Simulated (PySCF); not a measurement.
## 31P chemical shifts

- GIAO PBE0/pcSseg-1 shieldings
- structure optimised with GFN2-xTB
- code: PySCF 2.14
- a single conformation, no relativistic terms, rapidly exchanging positions averaged, in vacuum

Shieldings were converted by a linear fit to measured shifts: 31P: δ = 270.09 − 0.828σ (rms 18.1 ppm, 64 shifts vs H3PO4, solution or neat liquid). Occasional misses reach two or three times the rms, and more in compound classes unlike the fitted ones.

**Question.** Give the 31P shifts of `CC(=O)c1pcpc(C)p1`.

**Answer.** 
| compound | environment | δ (ppm) |
| --- | --- | --- |
| [CH3:1][C:2](=[O:3])[c:4]1[p:5][cH:6][p:7][c:8]([CH3:9])[p:10]1 | P10: phosphorus bonded to 2 C, in a 6-membered ring | 254.3 |
| [CH3:1][C:2](=[O:3])[c:4]1[p:5][cH:6][p:7][c:8]([CH3:9])[p:10]1 | P7: phosphorus bonded to 2 C, in a 6-membered ring | 241.9 |
| [CH3:1][C:2](=[O:3])[c:4]1[p:5][cH:6][p:7][c:8]([CH3:9])[p:10]1 | P5: phosphorus bonded to 2 C, in a 6-membered ring | 234.6 |

**Question.** Order these by 31P shift, lowest first.
A. C#C[Si@@](C)(P)[SiH2]C=C
B. [SiH3]C1C=CP([SiH3])C=C1
C. C#Cc1cn(C)cp1
D. CP(C)(=N)C1=CCCC1

**Answer.** A (-229.9 ppm, phosphorus bonded to Si, 2 H), B (-108.5 ppm, phosphorus bonded to 2 C, Si, in a 6-membered ring), D (-10.8 ppm, phosphorus bonded to 3 C, N), C (129.9 ppm, phosphorus bonded to 2 C, in a 5-membered ring).

Run times: 5 timed runs behind this (PBE0/pcSseg-1 NMR shielding; inputs of 14 to 23 atoms) took 32 to 70 s of wall time each (median 58 s), on one thread of Arm Neoverse V1 or Intel Xeon Platinum 8488C (where recorded). Some hosts were shared with other jobs, which can slow a run.
